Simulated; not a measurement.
All-electron atom: a nucleus of charge 94.7 with 92 electrons in [Rn] 5f6.

Method: Dirac Kohn-Sham, PBEsol, spin-unpolarised, spherical densities, finite nucleus; open shells fill j = l - 1/2 first; Fermi nuclear charge, rms radius 5.8948 fm; computed with a radial shooting solver on a logarithmic mesh with Libxc functionals.

Energy parts (Ry):
part                        energy
total                  -60476.3011
kinetic                 75129.7246
electron-nucleus      -156941.1670
Hartree                 22329.4744
exchange-correlation     -994.3330

Orbitals (lengths in bohr, moments of r in powers of bohr):
1s1/2: occ. 2; eigenvalue (Ry) -9120.580; <r^4> 1.683e-07; <r> 0.01308; <1/r> 129.0; <r^2> 0.0002415
2s1/2: occ. 2; eigenvalue (Ry) -1723.708; <r^4> 0.00002248; <r> 0.05408; <1/r> 32.84; <r^2> 0.003538
2p1/2: occ. 2; eigenvalue (Ry) -1666.068; <r^4> 0.00001270; <r> 0.04358; <1/r> 32.84; <r^2> 0.002418
2p3/2: occ. 4; eigenvalue (Ry) -1341.156; <r^4> 0.00002520; <r> 0.05418; <1/r> 23.56; <r^2> 0.003579
3s1/2: occ. 2; eigenvalue (Ry) -440.3283; <r^4> 0.0007982; <r> 0.1410; <1/r> 11.91; <r^2> 0.02290
3p1/2: occ. 2; eigenvalue (Ry) -413.5759; <r^4> 0.0006716; <r> 0.1321; <1/r> 11.83; <r^2> 0.02049
3p3/2: occ. 4; eigenvalue (Ry) -338.1519; <r^4> 0.001105; <r> 0.1511; <1/r> 9.376; <r^2> 0.02657
3d3/2: occ. 4; eigenvalue (Ry) -295.3721; <r^4> 0.0006940; <r> 0.1301; <1/r> 9.281; <r^2> 0.01986
3d5/2: occ. 6; eigenvalue (Ry) -280.3110; <r^4> 0.0007990; <r> 0.1356; <1/r> 8.800; <r^2> 0.02147
4s1/2: occ. 2; eigenvalue (Ry) -115.1971; <r^4> 0.01596; <r> 0.3055; <1/r> 5.113; <r^2> 0.1056
4p1/2: occ. 2; eigenvalue (Ry) -102.9402; <r^4> 0.01610; <r> 0.3032; <1/r> 5.007; <r^2> 0.1048
4p3/2: occ. 4; eigenvalue (Ry) -82.98139; <r^4> 0.02522; <r> 0.3404; <1/r> 4.162; <r^2> 0.1316
4d3/2: occ. 4; eigenvalue (Ry) -63.37010; <r^4> 0.02600; <r> 0.3359; <1/r> 3.986; <r^2> 0.1300
4d5/2: occ. 6; eigenvalue (Ry) -59.73248; <r^4> 0.02938; <r> 0.3469; <1/r> 3.816; <r^2> 0.1384
4f5/2: occ. 6; eigenvalue (Ry) -33.91395; <r^4> 0.02976; <r> 0.3333; <1/r> 3.561; <r^2> 0.1298
4f7/2: occ. 8; eigenvalue (Ry) -32.94227; <r^4> 0.03156; <r> 0.3387; <1/r> 3.498; <r^2> 0.1338
5s1/2: occ. 2; eigenvalue (Ry) -27.09556; <r^4> 0.2775; <r> 0.6309; <1/r> 2.291; <r^2> 0.4452
5p1/2: occ. 2; eigenvalue (Ry) -22.21073; <r^4> 0.3283; <r> 0.6536; <1/r> 2.181; <r^2> 0.4800
5p3/2: occ. 4; eigenvalue (Ry) -17.31066; <r^4> 0.5206; <r> 0.7334; <1/r> 1.863; <r^2> 0.6038
5d3/2: occ. 4; eigenvalue (Ry) -10.12179; <r^4> 0.8562; <r> 0.8144; <1/r> 1.642; <r^2> 0.7534
5d5/2: occ. 6; eigenvalue (Ry) -9.39195; <r^4> 0.9826; <r> 0.8424; <1/r> 1.576; <r^2> 0.8062
5f5/2: occ. 6; eigenvalue (Ry) -1.84675; <r^4> 8.039; <r> 1.272; <1/r> 1.048; <r^2> 1.970
5f7/2: occ. 0; eigenvalue (Ry) -1.75920; <r^4> 9.126; <r> 1.308; <1/r> 1.019; <r^2> 2.089
6s1/2: occ. 2; eigenvalue (Ry) -5.30814; <r^4> 6.636; <r> 1.389; <1/r> 0.9628; <r^2> 2.154
6p1/2: occ. 2; eigenvalue (Ry) -3.87414; <r^4> 10.50; <r> 1.543; <1/r> 0.8559; <r^2> 2.672
6p3/2: occ. 4; eigenvalue (Ry) -3.07279; <r^4> 18.35; <r> 1.774; <1/r> 0.7259; <r^2> 3.529

The highest occupied level is 5f5/2 at -25.126 eV. Summed over all electrons, <r^2> = 52.28 bohr^2, which gives a Langevin (diamagnetic) susceptibility term of -41.4 x 10^-6 cm^3/mol. The electron density at the nucleus is 7.68e+06 e/bohr^3. The density falls to 0.001 e/bohr^3 at r = 3.56 bohr.

Time and hardware: the calculation behind this took 0.21 s of wall time on one thread (processor not recorded).
